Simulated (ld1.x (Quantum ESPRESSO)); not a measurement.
**boron (B) TM: all-electron and pseudo phase curves**

```
Element                 : B
Generator               : ld1.x (Quantum ESPRESSO) 7.5
Type                    : norm-conserving Troullier–Martins (Kleinman–Bylander form)
Functional              : BLYP
Relativity              : scalar-relativistic
Frozen core             : [He]
Valence charge          : 3
Reference configuration : 2s1.5 2p0 (charge +1.5)
Partial waves           : 2s (bound): rc 1.10 bohr; 2p (bound, empty): rc 3.25 bohr
Local potential         : the p channel
Core correction         : a·sin(br)/r model core, default radius (core density twice the valence density)
```

The phase is arctan(r·u′/u) with u = r·R(r), unwrapped; energies in Ry, scanned from -4 to 5 Ry. A pole is an energy at which the radial function vanishes at the test radius. The pseudo phase is shifted by a multiple of π to meet the all-electron one at the reference energy, and phase errors are pseudo minus all-electron; the curves can meet again beyond the range given. Levels narrower than the energy grid can be missing from the lists of poles.

Task: For each channel, where are the poles, and over which energies does the pseudopotential scatter like the atom?

Result:

```tsv
channel	radius (bohr)	reference energy (Ry)	poles, all-electron	poles, pseudo	unbroken range about the reference energy with phases within 0.05 rad	phase error 1 Ry above the reference energy (rad)
s	3.57	-1.86	-1.78, 1.24	-1.78, 1.24, 4.24	below -0.8	+0.044
p	3.57	-1.42	-1.33, 1.23	-1.33, 1.79	below -0.7	+0.160
```

Phases in the p channel:

```json
{"E (Ry)": "-4.00", "all-electron": "1.410", "pseudo": "1.411"}
{"E (Ry)": "-3.76", "all-electron": "1.403", "pseudo": "1.404"}
{"E (Ry)": "-3.52", "all-electron": "1.395", "pseudo": "1.396"}
{"E (Ry)": "-3.28", "all-electron": "1.386", "pseudo": "1.387"}
{"E (Ry)": "-3.04", "all-electron": "1.375", "pseudo": "1.377"}
{"E (Ry)": "-2.80", "all-electron": "1.362", "pseudo": "1.364"}
{"E (Ry)": "-2.56", "all-electron": "1.345", "pseudo": "1.347"}
{"E (Ry)": "-2.32", "all-electron": "1.321", "pseudo": "1.325"}
{"E (Ry)": "-2.08", "all-electron": "1.287", "pseudo": "1.292"}
{"E (Ry)": "-1.84", "all-electron": "1.222", "pseudo": "1.230"}
{"E (Ry)": "-1.60", "all-electron": "0.972", "pseudo": "0.990"}
{"E (Ry)": "-1.36", "all-electron": "-1.500", "pseudo": "-1.497"}
{"E (Ry)": "-1.12", "all-electron": "-1.771", "pseudo": "-1.757"}
{"E (Ry)": "-0.88", "all-electron": "-1.884", "pseudo": "-1.853"}
{"E (Ry)": "-0.64", "all-electron": "-2.017", "pseudo": "-1.950"}
{"E (Ry)": "-0.40", "all-electron": "-2.268", "pseudo": "-2.096"}
{"E (Ry)": "-0.16", "all-electron": "-2.931", "pseudo": "-2.389"}
{"E (Ry)": "0.08", "all-electron": "-3.915", "pseudo": "-3.076"}
{"E (Ry)": "0.32", "all-electron": "-4.343", "pseudo": "-3.907"}
{"E (Ry)": "0.56", "all-electron": "-4.518", "pseudo": "-4.294"}
{"E (Ry)": "0.80", "all-electron": "-4.612", "pseudo": "-4.467"}
{"E (Ry)": "1.04", "all-electron": "-4.674", "pseudo": "-4.563"}
{"E (Ry)": "1.28", "all-electron": "-4.721", "pseudo": "-4.625"}
{"E (Ry)": "1.52", "all-electron": "-4.762", "pseudo": "-4.671"}
{"E (Ry)": "1.76", "all-electron": "-4.803", "pseudo": "-4.707"}
{"E (Ry)": "2.00", "all-electron": "-4.848", "pseudo": "-4.740"}
{"E (Ry)": "2.24", "all-electron": "-4.908", "pseudo": "-4.771"}
{"E (Ry)": "2.48", "all-electron": "-5.000", "pseudo": "-4.805"}
{"E (Ry)": "2.72", "all-electron": "-5.181", "pseudo": "-4.844"}
{"E (Ry)": "2.96", "all-electron": "-5.696", "pseudo": "-4.895"}
{"E (Ry)": "3.20", "all-electron": "-6.861", "pseudo": "-4.974"}
{"E (Ry)": "3.44", "all-electron": "-7.402", "pseudo": "-5.122"}
{"E (Ry)": "3.68", "all-electron": "-7.587", "pseudo": "-5.513"}
{"E (Ry)": "3.92", "all-electron": "-7.677", "pseudo": "-6.621"}
{"E (Ry)": "4.16", "all-electron": "-7.731", "pseudo": "-7.330"}
{"E (Ry)": "4.40", "all-electron": "-7.768", "pseudo": "-7.556"}
{"E (Ry)": "4.64", "all-electron": "-7.796", "pseudo": "-7.657"}
{"E (Ry)": "4.88", "all-electron": "-7.819", "pseudo": "-7.715"}
```

The run behind this needed 1 s of wall time on one thread (processor not recorded).
